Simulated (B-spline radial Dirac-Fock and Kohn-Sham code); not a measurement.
Level of theory: Dirac-Fock densities; a B-spline atomic structure program.

**Question.** This computed X-ray form factor belongs to an atom or ion in its tabulated ground configuration. Which?

```csv
sin θ/λ (Å⁻¹),f₀
0.1,34.875
0.12,34.821
0.3,33.909
0.37,33.366
0.44,32.731
0.77,28.865
0.92,26.870
2.81,10.672
4.91,5.193
```

**Answer.** Hg⁴⁵⁺, with 35 electrons in [Ar] 3d10 4s2 4p5. f₀ tends to the number of electrons as s goes to zero, which the first rows give only roughly, and the rate of fall reflects the nuclear charge, 80.

**Question.** This computed X-ray form factor belongs to an atom or ion in its tabulated ground configuration. Which?

| sin θ/λ (Å⁻¹) | f₀ |
| --- | --- |
| 0.15 | 6.997 |
| 0.25 | 6.992 |
| 0.4 | 6.980 |
| 0.8 | 6.919 |
| 0.9 | 6.897 |
| 1.1 | 6.847 |
| 1.2 | 6.819 |
| 4 | 5.334 |
| 5 | 4.659 |

**Answer.** U⁸⁵⁺, with 7 electrons in [He] 2s2 2p3. f₀ tends to the number of electrons as s goes to zero, which the first rows give only roughly, and the rate of fall reflects the nuclear charge, 92.

**Question.** This computed X-ray form factor belongs to an atom or ion in its tabulated ground configuration. Which?

```csv
sin θ/λ (Å⁻¹),f₀
0.05,32.986
0.15,32.874
0.3,32.503
0.35,32.328
0.8,29.757
0.9,28.998
1.8,21.363
2,19.800
3,13.660
```

**Answer.** Es⁶⁶⁺, with 33 electrons in [Ar] 3d10 4s2 4p3. f₀ tends to the number of electrons as s goes to zero, which the first rows give only roughly, and the rate of fall reflects the nuclear charge, 99.
